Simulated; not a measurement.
Stepwise reaction of `CB([SiH3])[SiH3]` with hydrogen chloride, as a gas-phase model of exchange steps in deposition or etching. ΔE in kJ/mol; ΔG adds harmonic PBE0-D4 terms to CCSD(T)/CBS, at 1 bar.

Program: an electronic-structure code. Geometries: PBE0-D4/def2-TZVP. ΔE: electronic, gas phase. CCSD(T)/CBS is the MP2 limit (def2-TZVPP, def2-QZVPP) plus CCSD(T) − MP2 in def2-TZVPP, frozen cores. This one scheme is used for every species. DFT in def2-TZVPP. B3LYP here is the variant with VWN-RPA as its local correlation; programs differ in this.

| step | reaction | PBE-D4 | B3LYP-D4 | ωB97M-V | CCSD(T)/CBS | ΔG(600 K) |
| --- | --- | --- | --- | --- | --- | --- |
| 1 | `CB([SiH3])[SiH3]` + HCl → `CB([SiH3])Cl` + SiH₄ | -109.3 | -117.3 | -120.6 | -116.3 | -112.9 |
| 2 | `CB([SiH3])Cl` + HCl → `CB(Cl)Cl` + SiH₄ | -103.6 | -109.9 | -114.3 | -108.2 | -93.0 |

**Question.** By hand: ΔE of the 2 steps together at CCSD(T)/CBS.

**Answer.** (-116.3) + (-108.2) = -224.5 kJ/mol, or -112.2 kJ/mol a step.

In ΔE each step is higher than the one before. All are downhill at CCSD(T)/CBS. ΔG lies between -112.9 and -93.0 kJ/mol a step. PBE-D4 differs from CCSD(T)/CBS by 4.6 to 7.0 kJ/mol a step. Isolated molecules leave out the surface, adducts and barriers. Largest T1 diagnostic: 0.013.

Wall-clock times of runs on species here: PBE0-D4/def2-TZVP vibrational analysis (5 runs), 1.5 s to 7.9 min each. They ran on 2 to 4 threads of AMD EPYC 7R13 or Arm Neoverse V1 (where recorded), plus one NVIDIA H100 GPU for one of the runs. Some shared hosts and GPUs; development build.
